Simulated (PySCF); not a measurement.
The aim was a calculation of ClK, charge +1, doublet, at a GFN2-xTB geometry (such geometries of metal compounds can be far from the true shape) (a state made from the parent by changing its charge; the spin is typed, not shown lowest) with PySCF with M06L/def2-TZVP.

Input for PySCF:
```python
from pyscf import gto, scf, dft

mol = gto.Mole()
mol.atom = '''
    K    -0.000000   -0.000000   -1.529491
    Cl    0.000000    0.000000    1.709431
'''
mol.basis = 'def2-tzvp'
mol.charge = 1
mol.spin = 3
mol.verbose = 4
mol.build()

mf = dft.UKS(mol)
mf.xc = 'm06l'
mf.kernel()
```

The log (banner, timings and long lists left out):

```
PySCF version 2.14.0

[INPUT] verbose = 4
[INPUT] num. atoms = 2
[INPUT] num. electrons = 35
[INPUT] charge = 1
[INPUT] spin (= nelec alpha-beta = 2S) = 3
[INPUT] symmetry False subgroup None
[INPUT] Mole.unit = angstrom
[INPUT] Symbol           X                Y                Z      unit          X                Y                Z       unit  Magmom
[INPUT]  1 K      0.000000000000   0.000000000000  -1.529491000000 AA    0.000000000000   0.000000000000  -2.890319099987 Bohr   0.0
[INPUT]  2 Cl     0.000000000000   0.000000000000   1.709431000000 AA    0.000000000000   0.000000000000   3.230356418841 Bohr   0.0

nuclear repulsion = 52.7719528680098
number of shells = 26
number of NR pGTOs = 128
number of NR cGTOs = 70
basis = def2-tzvp
ecp = {}

******** <class 'pyscf.dft.uks.UKS'> ********
method = UKS
initial guess = minao
damping factor = 0
level_shift factor = 0
DIIS = <class 'pyscf.scf.diis.CDIIS'>
diis_start_cycle = 1
diis_space = 8
diis_damp = 0
SCF conv_tol = 1e-09
SCF conv_tol_grad = None
SCF max_cycles = 50
direct_scf = True
direct_scf_tol = 1e-13
number electrons alpha = 19  beta = 16
XC library pyscf.dft.libxc version 7.1.2
    S. Lehtola, C. Steigemann, M. J. T. Oliveira, and M. A. L. Marques,  SoftwareX 7, 1–5 (2018)
XC functionals = m06l
    Y. Zhao and D. G. Truhlar,  J. Chem. Phys. 125, 194101 (2006)
    Y. Zhao and D. G. Truhlar,  J. Chem. Phys. 125, 194101 (2006)
    Y. Zhao and D. G. Truhlar,  Theor. Chem. Acc. 120, 215 (2008)
radial grids:
    Treutler-Ahlrichs [JCP 102, 346 (1995); DOI:10.1063/1.469408] (M4) radial grids

becke partition: Becke, JCP 88, 2547 (1988); DOI:10.1063/1.454033
pruning grids: <function nwchem_prune>
grids dens level: 3
symmetrized grids: False
atomic radii adjust function: <function treutler_atomic_radii_adjust>
small_rho_cutoff = 0
Set gradient conv threshold to 3.16228e-05
tot grids = 38920
init E= -1059.99118663668

cycle= 1 E= -1059.45723766767  delta_E= 0.534  |g|= 0.305  |ddm|= 0.968

cycle= 2 E= -1059.51823713797  delta_E= -0.061  |g|= 0.222  |ddm|= 1.52

cycle= 3 E= -1059.54086154853  delta_E= -0.0226  |g|= 0.0295  |ddm|= 0.457

cycle= 4 E= -1059.54229360326  delta_E= -0.00143  |g|= 0.0154  |ddm|= 0.164

cycle= 5 E= -1059.54256678122  delta_E= -0.000273  |g|= 0.00498  |ddm|= 0.0917

cycle= 6 E= -1059.54264319938  delta_E= -7.64e-05  |g|= 0.00268  |ddm|= 0.0485

cycle= 7 E= -1059.54267658328  delta_E= -3.34e-05  |g|= 0.00133  |ddm|= 0.0373

cycle= 8 E= -1059.54268593216  delta_E= -9.35e-06  |g|= 0.000533  |ddm|= 0.0246

cycle= 9 E= -1059.54268705084  delta_E= -1.12e-06  |g|= 0.000178  |ddm|= 0.00985

cycle= 10 E= -1059.54268712564  delta_E= -7.48e-08  |g|= 5.36e-05  |ddm|= 0.00159

cycle= 11 E= -1059.54268713325  delta_E= -7.61e-09  |g|= 9.95e-06  |ddm|= 0.00037

cycle= 12 E= -1059.54268713341  delta_E= -1.58e-10  |g|= 2.08e-06  |ddm|= 0.000109

Extra cycle  E= -1059.54268713341  delta_E= -2.27e-12  |g|= 1.27e-06  |ddm|= 8.77e-06
converged SCF energy = -1059.54268713341  <S^2> = 3.7555497  2S+1 = 4.0027739
```

### Question
What went wrong, and how is it mended?

### Answer
The spin was typed as 3, another state of the same parity. The run ends without an error, but with the wrong result: -1059.54269 Eh against -1059.89267 Eh for the correct input (219.6 kcal/mol). Signs: electrons (alpha, beta) 19, 16 in place of 18, 17; <S^2> 3.76 in place of 0.75. Mend: spin=1.
```diff
 mol.charge = 1
-mol.spin = 3
+mol.spin = 1
 mol.build()
```
